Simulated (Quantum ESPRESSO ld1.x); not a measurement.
Th, configuration [Rn] 7s2 7d2 (not the ground configuration).

Method: Dirac Kohn-Sham, LDA (Slater exchange, Perdew-Zunger correlation), spin-unpolarised, spherical densities, point nucleus; open shells fill j = l - 1/2 first; computed with ld1.x of Quantum ESPRESSO 7.5.

Energy parts (hartree):
total: -26522.61
kinetic: 32162.05
electron-nucleus: -68138.90
Hartree: 9899.85
exchange-correlation: -445.60

Orbitals (lengths in bohr, moments of r in powers of bohr):
| orbital | occ. | eigenvalue (hartree) | <1/r> | <r^2> |
|---|---|---|---|---|
| 1s1/2 | 2 | -4033.02 | 118.2 | 0.0002783 |
| 2s1/2 | 2 | -747.340 | 29.73 | 0.004117 |
| 2p1/2 | 2 | -720.178 | 29.63 | 0.002851 |
| 2p3/2 | 4 | -594.079 | 22.21 | 0.004019 |
| 3s1/2 | 2 | -187.492 | 10.83 | 0.02664 |
| 3p1/2 | 2 | -175.159 | 10.73 | 0.02399 |
| 3p3/2 | 4 | -146.281 | 8.771 | 0.03015 |
| 3d3/2 | 4 | -126.579 | 8.677 | 0.02269 |
| 3d5/2 | 6 | -120.652 | 8.273 | 0.02433 |
| 4s1/2 | 2 | -47.3411 | 4.638 | 0.1243 |
| 4p1/2 | 2 | -41.8311 | 4.526 | 0.1244 |
| 4p3/2 | 4 | -34.3783 | 3.848 | 0.1527 |
| 4d3/2 | 4 | -25.5514 | 3.667 | 0.1532 |
| 4d5/2 | 6 | -24.1735 | 3.525 | 0.1623 |
| 4f5/2 | 6 | -12.5831 | 3.248 | 0.1589 |
| 4f7/2 | 8 | -12.2317 | 3.195 | 0.1636 |
| 5s1/2 | 2 | -10.6909 | 2.042 | 0.5441 |
| 5p1/2 | 2 | -8.58956 | 1.929 | 0.5956 |
| 5p3/2 | 4 | -6.87004 | 1.679 | 0.7326 |
| 5d3/2 | 4 | -3.80088 | 1.454 | 0.9479 |
| 5d5/2 | 6 | -3.54826 | 1.402 | 1.008 |
| 6s1/2 | 2 | -2.00293 | 0.8714 | 2.598 |
| 6p1/2 | 2 | -1.38888 | 0.7760 | 3.224 |
| 6p3/2 | 4 | -1.08687 | 0.6782 | 4.069 |
| 6d3/2 | 0 | -0.37561 | 0.4821 | 7.991 |
| 6d5/2 | 0 | -0.34879 | 0.4638 | 8.592 |
| 7s1/2 | 2 | -0.35478 | 0.3590 | 14.08 |
| 7p1/2 | 0 | -0.21497 | 0.2981 | 20.35 |
| 7p3/2 | 0 | -0.17069 | 0.2623 | 25.98 |
| 7d3/2 | 2 | -0.04494 | 0.1546 | 73.59 |
| 7d5/2 | 0 | -0.04234 | 0.1501 | 77.83 |

The highest occupied level is 7d3/2 at -1.223 eV. The configuration is held as typed, so some empty levels lie below it. Summed over all electrons, <r^2> = 223.7 bohr^2, which gives a Langevin (diamagnetic) susceptibility term of -177 x 10^-6 cm^3/mol.

The run behind this needed 1 s of wall time on one thread (processor not recorded).
